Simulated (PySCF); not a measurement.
Several orderings of computed values.

Each SMILES stands for a single optimised conformer of the isolated species, non-relativistic unless stated. Electronic properties by PySCF.

Dipoles, sizes and rotational constants follow the conformer. The torsions of the flexible species, by atom-mapped SMILES:
- `[CH2:1][O:2][Si@@H:3]([Cl:4])[O:5][CH:6]=[CH2:7]`: C1–O2–Si3–Cl4 58°, O2–Si3–O5–C6 50°, Si3–O5–C6–C7 171°
- `[CH2:1]=[CH:2][C:3]([O-:4])[N:5]([CH3:6])[CH2:7][CH3:8]`: C1–C2–C3–O4 176°, C2–C3–N5–C6 -79°, C3–N5–C7–C8 -64°
- `[H]/[C:1]=[CH:2]/[O:3][Si@H:4]([Cl:5])[O:6][CH3:7]`: C1–C2–O3–Si4 -5°, C2–O3–Si4–Cl5 -60°, O3–Si4–O6–C7 64°
- `[O:1]=[S:2](=[O:3])([OH:4])[C:5]([F:6])([F:7])[C:8]([F:9])([F:10])[F:11]`: O1–S2–C5–F6 157°, S2–C5–C8–F9 -82°, H–O4–S2–O1 -15°
- `[N:1]#[C:2][CH2:3][CH2:4][C:5](=[O:6])[O-:7]`: C2–C3–C4–C5 -160°, C3–C4–C5–O6 -154°

The conformers of `Cl[C]1CO[SiH2]OC1` [doublet state] and `Cl[C@@H]1[CH]O[SiH2]OC1` [doublet state] aren't listed.

**Question.** Rank by isotropic g value, lowest first (unrestricted B3LYP/pcH-1, mean-field spin–orbit at GFN2-xTB geometries).
A. `C=C[C]([O-])N(C)CC` [radical]
B. `[H]/[C]=C/O[Si@H](Cl)OC` [radical]
C. `[CH2]O[Si@@H](Cl)OC=C` [radical]
D. `Cl[C]1CO[SiH2]OC1` [radical]
E. `Cl[C@@H]1[CH]O[SiH2]OC1` [radical]

**Answer.** B (2.00224), C (2.00320), A (2.00363), E (2.00479), D (2.00496).

**Question.** By how much do the two ends of that ranking differ?

**Answer.** By 0.00272, between `Cl[C]1CO[SiH2]OC1` [doublet state] and `[H]/[C]=C/O[Si@H](Cl)OC` [doublet state].

**Question.** Rank by smallest rotational constant, highest first (GFN2-xTB).
A. `N#CCCC(=O)[O-]`
B. `C=C[C]([O-])N(C)CC` [radical]
C. `O=S(=O)(O)C(F)(F)C(F)(F)F`
D. `[CH2]O[Si@@H](Cl)OC=C` [radical]
E. `[H]/[C]=C/O[Si@H](Cl)OC` [radical]

**Answer.** B (1.396 GHz), A (1.144 GHz), E (0.995 GHz), D (0.852 GHz), C (0.798 GHz).

Time and hardware: 7 timed runs behind this (inputs of 11 to 19 atoms) needed 11 s to 2.4 min of wall time each (median 74 s), on one thread of various Arm Neoverse processors (where recorded). Some hosts were shared with other jobs.
